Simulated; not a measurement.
Results of a calculation; reference values are marked as such.
All-electron atom: At LXVIII in [Ar].

Level of theory: scalar-relativistic Kohn-Sham, SCAN, spin-polarised, spherical densities, finite nucleus; meta-GGA in the generalised Kohn-Sham scheme; Fermi nuclear charge, rms radius 5.5391 fm (a radial shooting solver on a logarithmic mesh with Libxc functionals).

Energy parts (Ry):
part                       energy
total                 -35432.9506
kinetic                41724.3482
electron-nucleus      -80254.1056
Hartree                 3522.0404
exchange-correlation    -425.2336

Orbitals (lengths in bohr, moments of r in powers of bohr; r(max) is where P^2 peaks):
| orbital | occ. | eigenvalue (Ry) | r(max) |
|---|---|---|---|
| 1s | 2 | -7456.172 | 0.009300 |
| 2s | 2 | -1673.047 | 0.05410 |
| 2p | 6 | -1483.230 | 0.04533 |
| 3s | 2 | -655.9599 | 0.1475 |
| 3p | 6 | -600.5391 | 0.1468 |

The highest occupied level is 3p at -8170.8 eV. The density falls to 0.001 e/bohr^3 at r = 0.50 bohr. The electron density at the nucleus is 3.794e+06 e/bohr^3 (large components only).

Time and hardware: the run behind this took 0.13 s of wall time on one thread (processor not recorded).
